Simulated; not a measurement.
Species: Rg. Configuration: [Rn] 5f12 6d10 7s1 7p2 (a chosen configuration; the ground configuration is not known).

Method: Dirac Kohn-Sham, PBE, spin-unpolarised, spherical densities, point nucleus; open shells are shared between the two j in proportion to 2j + 1; computed with a radial shooting solver on a logarithmic mesh with Libxc functionals.

Energy parts (eV):
part                       energy
total                 -1261013.71
kinetic                1824302.41
electron-nucleus      -3514625.61
Hartree                 448132.65
exchange-correlation    -18823.15

Orbitals (lengths in bohr, moments of r in powers of bohr; r(max) is where P^2 peaks):
orbital,occ.,eigenvalue (eV),<1/r>,<r^4>,r(max)
1s1/2,2,-188186.2,187.5,6.451e-08,0.005326
2s1/2,2,-38088.70,49.94,7.802e-06,0.03500
2p1/2,2,-36867.77,49.51,4.152e-06,0.02306
2p3/2,4,-26512.02,28.44,0.00001223,0.03496
3s1/2,2,-10182.41,17.40,0.0002824,0.1009
3p1/2,2,-9644.490,17.19,0.0002311,0.09213
3p3/2,4,-7144.724,11.57,0.0005031,0.1152
3d3/2,4,-6391.968,11.47,0.0003032,0.08714
3d5/2,6,-5962.864,10.64,0.0003691,0.09278
4s1/2,2,-2904.012,7.362,0.005328,0.2236
4p1/2,2,-2652.691,7.209,0.005199,0.2186
4p3/2,4,-1943.159,5.303,0.01015,0.2609
4d3/2,4,-1578.425,5.135,0.009651,0.2469
4d5/2,6,-1463.502,4.837,0.01133,0.2577
4f5/2,6,-984.7850,4.622,0.009349,0.2110
4f7/2,8,-951.1032,4.511,0.01007,0.2156
5s1/2,2,-758.6023,3.385,0.07764,0.4463
5p1/2,2,-649.2267,3.257,0.08589,0.4519
5p3/2,4,-446.9041,2.524,0.1657,0.5313
5d3/2,4,-294.6374,2.323,0.2195,0.5495
5d5/2,6,-265.7697,2.202,0.2595,0.5717
5f5/2,5.14286,-86.2898,1.840,0.5523,0.6155
5f7/2,6.85714,-80.1704,1.794,0.6065,0.6276
6s1/2,2,-142.7552,1.516,1.318,0.8818
6p1/2,2,-103.6814,1.397,1.777,0.9281
6p3/2,4,-60.2887,1.078,4.069,1.116
6d3/2,4,-16.8547,0.8244,13.71,1.326
6d5/2,6,-13.2766,0.7639,18.94,1.403
7s1/2,1,-13.4628,0.5577,56.57,2.010
7p1/2,0.666667,-5.7042,0.4375,166.8,2.383
7p3/2,1.33333,-2.4512,0.3012,742.8,3.267

The highest occupied level is 7p3/2 at -2.451 eV. Summed over all electrons, <r^2> = 98.48 bohr^2, which gives a Langevin (diamagnetic) susceptibility term of -78 x 10^-6 cm^3/mol. The density falls to 0.001 e/bohr^3 at r = 4.91 bohr.

The run behind this took 0.31 s on one thread (processor not recorded).
